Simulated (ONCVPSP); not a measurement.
Fr (Z = 87): ONCV pseudisation with PBE, scalar-relativistic reference atom.

Input for ONCVPSP 4.0.1:

```
# ATOM AND REFERENCE CONFIGURATION
# atsym  z   nc   nv     iexc    psfile
  Fr 87.00   13    2        4      upf
#
#   n    l    f
    1    0    2.00
    2    0    2.00
    2    1    6.00
    3    0    2.00
    3    1    6.00
    3    2   10.00
    4    0    2.00
    4    1    6.00
    4    2   10.00
    4    3   14.00
    5    0    2.00
    5    1    6.00
    5    2   10.00
    6    0    2.00
    6    1    6.00
#
# PSEUDOPOTENTIAL AND OPTIMIZATION
# lmax
    2
#
#   l,   rc,      ep,       ncon, nbas, qcut
    0    1.90    0.00    3    6    2.90
    1    2.85    0.00    3    6    5.30
    2    2.85    0.34    4    8    3.40
#
# LOCAL POTENTIAL
# lloc, lpopt,  rc(5),   dvloc0
    4    1    1.65    6.00
#
# VANDERBILT-KLEINMAN-BYLANDER PROJECTORs
# l, nproj, debl
    0    1    3.60
    1    2    2.70
    2    1    2.80
#
# MODEL CORE CHARGE
# icmod, fcfact, rcfact
    3    2.00    1.10
#
# LOG DERIVATIVE ANALYSIS
# epsh1, epsh2, depsh
   -3.00    5.00    0.02
#
# OUTPUT GRID
# rlmax, drl
    6.00    0.01
#
# TEST CONFIGURATIONS
# ncnf
    4
# nvcnf
#   n    l    f
    3
    6    0    2.00
    6    1    6.00
    7    0    1.00
#
    3
    6    0    2.00
    6    1    6.00
    7    0    0.50
#
    3
    6    0    2.00
    6    1    6.00
    7    1    1.00
#
    3
    6    0    2.00
    6    1    6.00
    6    2    1.00
#
```

Command:

```bash
oncvpsp.x < Fr.dat > Fr.out
```

Output (shortened: citation, most of the input echo, consistency checks and plot data are left out):

```
ONCVPSP  (Optimized Norm-Conservinng Vanderbilt PSeudopotential)
scalar-relativistic version 4.0.1

#   n    l    f        energy (Ha)
    1    0    2.00    -3.7273241E+03
    2    0    2.00    -6.8201784E+02
    2    1    6.00    -5.7625651E+02
    3    0    2.00    -1.6838055E+02
    3    1    6.00    -1.3858832E+02
    3    2   10.00    -1.1058111E+02
    4    0    2.00    -4.0886906E+01
    4    1    6.00    -3.1140535E+01
    4    2   10.00    -2.0604805E+01
    4    3   14.00    -9.1685290E+00
    5    0    2.00    -8.3456463E+00
    5    1    6.00    -5.4702241E+00
    5    2   10.00    -2.3123527E+00
    6    0    2.00    -1.2399136E+00
    6    1    6.00    -6.3997185E-01

Reference configufation results
  iterations    21
  all-electron total energy (Ha)   -2.42584513D+04

Begin loop to  construct optimized pseudo wave functions
and semi-local pseudopoentials for all angular momenta

Calculating optimized projector #   1

 for l=   0

    Fraction of norm inside rc  0.637036
    Optimizing pswf for qcut=   2.90 a_B^-1,  ecut=   4.21 Ha
    Residual kinetic energy error=  3.06D-02 Ha

    Energy error per electron        Cutoff
         Ha          eV             Ha
         0.01000     0.27211       10.75
         0.00100     0.02721       25.76
         0.00010     0.00272       53.39

   Wellstate for l =  1  n =  9
     eigenvalue =   2.0600
     asymptotic potential =   2.5600
     half-point radius =  5.1772

Calculating optimized projector #   1

 for l=   1

    Fraction of norm inside rc  0.810130
    Optimizing pswf for qcut=   5.30 a_B^-1,  ecut=  14.03 Ha
    Residual kinetic energy error=  1.06D-07 Ha

    Energy error per electron        Cutoff
         Ha          eV             Ha
         0.01000     0.27211        4.69
         0.00100     0.02721        7.97
         0.00010     0.00272       10.03
         0.00001     0.00027       11.50

Calculating optimized projector #   2

 for l=   1

    Fraction of norm inside rc  0.167312
    Optimizing pswf for qcut=   5.30 a_B^-1,  ecut=  14.03 Ha
    Residual kinetic energy error=  1.54D-06 Ha

    Energy error per electron        Cutoff
         Ha          eV             Ha
         0.01000     0.27211        6.89
         0.00100     0.02721        9.86
         0.00010     0.00272       11.63
         0.00001     0.00027       13.36

WARNING wellstate: moderately localized bound state found for n= 6 l=  2
WARNING scattering state with energy  0.05000000
WARNING will be used for the first projector

   Wellstate for l =  2  n =  7
     eigenvalue =   0.0500
     asymptotic potential =   0.5500
     half-point radius = 12.8123

Calculating optimized projector #   1

 for l=   2

    Fraction of norm inside rc  0.130883
    Optimizing pswf for qcut=   3.39 a_B^-1,  ecut=   5.76 Ha
    Residual kinetic energy error=  2.00D-05 Ha

    Energy error per electron        Cutoff
         Ha          eV             Ha
         0.01000     0.27211        1.76
         0.00100     0.02721        2.63
         0.00010     0.00272        3.76
         0.00001     0.00027        8.88

Construct Vanderbilt / Kleinmman-Bylander projectors

B matrix Hermiticity error, ll=   1
   1   2    1.7474E-04

  Orthonormal projector coefficients  3.0308E+00  6.6439E-01

Model core correction analysis
  based on d2Exc/dn_idn_j

d2excae - all-electron derivatives

   -2.252758D-02   -1.762426D-02
   -1.762410D-02   -2.001696D-02

d2excps - pseudofunction derivatives with no core correction

   -3.498471D-02   -2.227567D-02
   -2.227684D-02   -2.195584D-02

rms 2nd derivative error    7.110253E-03

rmatch, rhocmatch    1.5277    1.7679

Teter function model core charge with specified parameters

d2excps - pseudofunction derivatives with core correction

   -2.861546D-02   -2.066672D-02
   -2.066725D-02   -2.120535D-02

rms 2nd derivative error    3.774646E-03

Pseudoatom total energy  -19.173584

Diagnostic tests using Vanderbilt-Kleinman-Bylander pseudopotentials
  1 or more projectors used as specified by nproj input data

   l    rcore       rmatch      e in        delta e   norm test  slope test

   0   1.9061619   1.9640371  -1.2399136   0.0001311   0.9999965   1.0002371

   1   2.8630074   2.9499345  -0.6399719  -0.0000020   1.0000434   1.0000454
   1   2.8630074   2.9499345   2.0600282   0.0000345   1.0001559   1.0001559

   2   2.8630074   2.9499345   0.0500000   0.0000014   1.0000013   1.0000013

 Testing for bound ghosts
   n   l    E NL Schr. Eq   E Basis Diag.   E Cutoff

   1   0       -1.239783       -1.238833     21.18

   2   1       -0.639974       -0.639916     18.94

   3   2       -0.149655       -0.143298     31.46

 Testing for highly-localized positive-energy ghosts
       l    <radius>/rc     E Basis Diag.   E Cutoff

Test configuration 0

   n   l     f        eae           eps        diff
   1   0  2.0000-3727.32409134
   2   0  2.0000 -682.01783622
   2   1  6.0000 -576.25650501
   3   0  2.0000 -168.38054762
   3   1  6.0000 -138.58832229
   3   2 10.0000 -110.58110836
   4   0  2.0000  -40.88690573
   4   1  6.0000  -31.14053488
   4   2 10.0000  -20.60480503
   4   3 14.0000   -9.16852902
   5   0  2.0000   -8.34564629
   5   1  6.0000   -5.47022407
   5   2 10.0000   -2.31235274
   6   0  2.0000   -1.23991364   -1.23978251    1.31D-04
   6   1  6.0000   -0.63997185   -0.63997382   -1.97D-06

    Total energies and differences
      AE_ref= -2.42584513D+04  AE_tst= -2.42584513D+04  dif=  0.00D+00
      PS_ref= -1.91735842D+01  PS_tst= -1.91735842D+01  dif=  3.55D-15
      PSP excitation error= -3.55D-15

Test configuration 1

   n   l     f        eae           eps        diff
   1   0  2.0000-3727.12866020
   2   0  2.0000 -681.82246251
   2   1  6.0000 -576.06114820
   3   0  2.0000 -168.18515106
   3   1  6.0000 -138.39292918
   3   2 10.0000 -110.38571366
   4   0  2.0000  -40.69153879
   4   1  6.0000  -30.94518012
   4   2 10.0000  -20.40946043
   4   3 14.0000   -8.97318746
   5   0  2.0000   -8.15046751
   5   1  6.0000   -5.27514736
   5   2 10.0000   -2.11750101
   6   0  2.0000   -1.04572810   -1.03801378    7.71D-03
   6   1  6.0000   -0.44863360   -0.44258269    6.05D-03
   7   0  1.0000   -0.07972738   -0.08159960   -1.87D-03

    Total energies and differences
      AE_ref= -2.42584513D+04  AE_tst= -2.42585996D+04  dif= -1.48D-01
      PS_ref= -1.91735842D+01  PS_tst= -1.93266857D+01  dif= -1.53D-01
      PSP excitation error=  4.81D-03

Test configuration 2

   n   l     f        eae           eps        diff
   1   0  2.0000-3727.22023978
   2   0  2.0000 -681.91402233
   2   1  6.0000 -576.15270152
   3   0  2.0000 -168.27672063
   3   1  6.0000 -138.48449747
   3   2 10.0000 -110.47728251
   4   0  2.0000  -40.78309841
   4   1  6.0000  -31.03673531
   4   2 10.0000  -20.50101194
   4   3 14.0000   -9.06473795
   5   0  2.0000   -8.24195977
   5   1  6.0000   -5.36660207
   5   2 10.0000   -2.20887286
   6   0  2.0000   -1.13689705   -1.13231202    4.59D-03
   6   1  6.0000   -0.53878084   -0.53530984    3.47D-03
   7   0  0.5000   -0.14720391   -0.15185808   -4.65D-03

    Total energies and differences
      AE_ref= -2.42584513D+04  AE_tst= -2.42585432D+04  dif= -9.19D-02
      PS_ref= -1.91735842D+01  PS_tst= -1.92687257D+01  dif= -9.51D-02
      PSP excitation error=  3.22D-03

Test configuration 3

   n   l     f        eae           eps        diff
   1   0  2.0000-3727.18342859
   2   0  2.0000 -681.87724762
   2   1  6.0000 -576.11591103
   3   0  2.0000 -168.24000207
   3   1  6.0000 -138.44777689
   3   2 10.0000 -110.44056201
   4   0  2.0000  -40.74639883
   4   1  6.0000  -31.00003314
   4   2 10.0000  -20.46430839
   4   3 14.0000   -9.02803675
   5   0  2.0000   -8.20525668
   5   1  6.0000   -5.32986885
   5   2 10.0000   -2.17209042
   6   0  2.0000   -1.10025490   -1.10005236    2.03D-04
   6   1  6.0000   -0.50129179   -0.50123864    5.31D-05
   7   1  1.0000   -0.04676825   -0.04677300   -4.74D-06

    Total energies and differences
      AE_ref= -2.42584513D+04  AE_tst= -2.42585406D+04  dif= -8.92D-02
      PS_ref= -1.91735842D+01  PS_tst= -1.92628695D+01  dif= -8.93D-02
      PSP excitation error=  3.95D-05

Test configuration 4

   n   l     f        eae           eps        diff
   1   0  2.0000-3727.15307501
   2   0  2.0000 -681.84632438
   2   1  6.0000 -576.08501537
   3   0  2.0000 -168.20903400
   3   1  6.0000 -138.41681255
   3   2 10.0000 -110.40956432
   4   0  2.0000  -40.71541978
   4   1  6.0000  -30.96904813
   4   2 10.0000  -20.43330741
   4   3 14.0000   -8.99703111
   5   0  2.0000   -8.17415449
   5   1  6.0000   -5.29874989
   5   2 10.0000   -2.14075460
   6   0  2.0000   -1.06801914   -1.06786308    1.56D-04
   6   1  6.0000   -0.47087001   -0.47060156    2.68D-04
   6   2  1.0000   -0.02240519   -0.02238500    2.02D-05

    Total energies and differences
      AE_ref= -2.42584513D+04  AE_tst= -2.42585288D+04  dif= -7.75D-02
      PS_ref= -1.91735842D+01  PS_tst= -1.92512468D+01  dif= -7.77D-02
      PSP excitation error=  1.60D-04
```

The run took about 4.7 s on one core of a shared server CPU.
